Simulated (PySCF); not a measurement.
revPBE on Am⁵¹⁺ (americium, charge +51)

Configuration: [Kr] 4d8, high-spin 3F determinant. Calculation: PySCF 2.14, in an even-tempered Gaussian basis (18 s from 6.9 bohr⁻², ratio 2.5; 14 p from 9 bohr⁻², ratio 2.5; 8 d from 9 bohr⁻², ratio 2.5; 4 f from 42 bohr⁻², ratio 2.7; 3 g from 63 bohr⁻², ratio 2.7); scalar relativity by spin-free X2C-1e.

- Total energy: -28565.93 hartree
- One-electron energy: -34139.66 hartree
- Hartree (Coulomb) energy: 5985.54 hartree
- Exchange-correlation energy: -411.82 hartree
- ⟨S²⟩: 2.0000
- ⟨L²⟩: 12.000
- Sum of ⟨r⟩: 7.662 bohr
- Sum of ⟨r²⟩: 2.051 bohr²

```
shell  electrons  mean orbital energy (eV)  spread (eV)  rms radius, mean of both spins (bohr)
 1s α          1                 -127391.5            0                                 0.0145
 1s β          1                 -127391.4            0                                 0.0145
 2s α          1                  -26177.0            0                                 0.0589
 2s β          1                  -26173.9            0                                 0.0589
 2p α          3                  -22138.6            0                                 0.0560
 2p β          3                  -22136.0            0                                 0.0560
 3s α          1                   -8531.4            0                                  0.149
 3s β          1                   -8530.0            0                                  0.149
 3p α          3                   -7407.7            0                                  0.154
 3p β          3                   -7406.0            0                                  0.154
 3d α          5                   -6421.3        2.595                                  0.141
 3d β          5                   -6418.7        0.284                                  0.141
 4s α          1                   -3811.0            0                                  0.303
 4s β          1                   -3803.9            0                                  0.303
 4p α          3                   -3403.8            0                                  0.322
 4p β          3                   -3396.9            0                                  0.322
 4d α          5                   -3018.5        4.535                                  0.323
 4d β          3                   -3012.7            0                                  0.323
```

Spin-orbit coupling is strong in this species (close to jj coupling), so the high-spin LS determinant is a model state, not a physical level.

Densities and radii are taken from the X2C orbitals without a picture-change correction, which distorts them close to the nucleus.
